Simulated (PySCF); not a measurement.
Gas-phase equilibrium of 1 mol NF₃, 4 mol H₂O at 1200 K and 1.01 bar, among 26 species (NH, O₂, F₂, N₂, O, NO, F, HO₂, HOF, H₂O, H, FO, H₂O₂, O₃, HF, H₂, N₂H₂, NH₂OH, N, N₂O, NH₃, F₂O, NO₂, NF₃, NH₂, OH). Only gases are allowed; each row takes one source of thermochemistry for all species, and Cantera finds the minimum.

Computed with PySCF (xtb for GFN2) and rigid-rotor harmonic-oscillator thermochemistry at 1 bar. The comparison is the NASA 1993 polynomial table, which mixes measured and estimated data. † marks an energy on the PBE0/def2-TZVP geometry and frequencies; other levels use their own. CCSD(T) freezes the core. 6-31G* has spherical d functions here. Open shells (unrestricted) among the columns below: O₂ (multiplicity 3), O (multiplicity 3, electronic degeneracy 9), NO₂ (multiplicity 2), OH (multiplicity 2, electronic degeneracy 4); the rest are closed-shell singlets. GFN2 has no spin-polarisation term. Spin-orbit splitting is ignored; it lowers the true energy and changes the entropy of O, OH. CCSD(T) isn't extrapolated to the basis-set limit. The harmonic model lacks anharmonicity and excited electronic states, which grow with temperature; levels with a mode under 35 cm⁻¹ are left out. The table's entry may be an old estimate for OH (not checked at source).

Molecules larger than those listed are left out. Also missing: (HF)n, which can matter at low temperature or high pressure. Table species left out: FO2, HNO, HNO2, HNO3, H2F2, H3F3, H4F4, NF, NF2, NO3, N2H4.

With table thermochemistry: HF 0.44, H₂O 0.37, O 8.3e-9, O₂ 0.11, NO₂ 5.4e-7, N₂ 0.074, N₂O 9.4e-10, OH 4.9e-6.

### Question
How far does the composition move with the other sources (CCSD(T)/def2-TZVPP†, GFN2-xTB, HF/6-31G*, PBE0/def2-SVP†, r2SCAN/def2-TZVP†, ωB97X-V/def2-TZVP†)?

### Answer
```tsv
thermochemistry	x HF	x H₂O	x O	x O₂	x NO₂	x N₂	x N₂O	x OH
table	0.44	0.37	8.3e-9	0.11	5.4e-7	0.074	9.4e-10	4.9e-6
CCSD(T)/def2-TZVPP†	0.44	0.37	4.0e-8	0.11	1.9e-7	0.074	3.4e-10	1.1e-5
GFN2-xTB	0.47	0.39	<1e-12	1.2e-7	0.11	2.4e-9	0.026	9.3e-10
HF/6-31G*	0.40	0.32	0.18	0.0015	<1e-12	0.067	<1e-12	0.025
PBE0/def2-SVP†	0.44	0.37	2.3e-9	0.11	7.4e-6	0.074	3.1e-8	5.2e-6
r2SCAN/def2-TZVP†	0.44	0.37	1.3e-9	0.11	6.6e-6	0.074	2.8e-8	8.2e-6
ωB97X-V/def2-TZVP†	0.44	0.37	2.6e-9	0.11	3.3e-7	0.074	5.2e-10	6.1e-6
```
The most sensitive of these is O: it spans a factor of 10^11.3 over these rows; at this temperature one factor of ten is RT ln 10 = 23 kJ/mol.
